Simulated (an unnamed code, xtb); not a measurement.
## CBClSi: where a starting geometry ends

The starting geometry of this gas-phase singlet has its atoms placed at random.

```yaml
atoms:
  - { symbol: C, position_ang: [-0.3502, 0.9514, -1.4634] }
  - { symbol: B, position_ang: [-1.4635, 0.9643, 0.2611] }
  - { symbol: Cl, position_ang: [-0.5676, -0.8507, -0.7331] }
  - { symbol: Si, position_ang: [1.2592, 1.3358, 0.4266] }
```

Task: Guess where an optimisation with r2SCAN-D4/def2-SVP ends from this start.

Result: It ends as a structure with Cl3 bridging B2 and C1, given below by its coordinates. Contacts that close: C1–B2 (2.05 → 1.53 Å), C1–Si4 (2.51 → 1.80 Å), B2–Cl3 (2.26 → 1.87 Å), B2–Si4 (2.75 → 1.91 Å).

The energy falls by 5.08 eV over 17 steps:

```
step  E − E(last) (eV)
   1             5.083
   3             1.517
   5             1.100
   6             1.049
   8             0.928
  10             0.689
  12             0.156
  13             0.027
  15             0.000
  17             0.000
```

Final geometry (Å):

```xyz
4

C     0.2334    0.4749   -0.8618
B    -0.8692    0.7378    0.1724
Cl   -1.1237   -0.7231   -0.9705
Si    0.6373    1.9112    0.1511
```

From the same start GFN2-xTB ends elsewhere, differing in C1–Si4 (3.30 against 1.80 Å here).

From so rough a start the end depends on the optimiser's path, so another program may land elsewhere. The end wasn't checked by frequencies. Run with the unnamed code, 60 s on 1 thread of Intel(R) Xeon(R) Processor @ 2.50GHz (Skylake/Cascade Lake) (shared host).
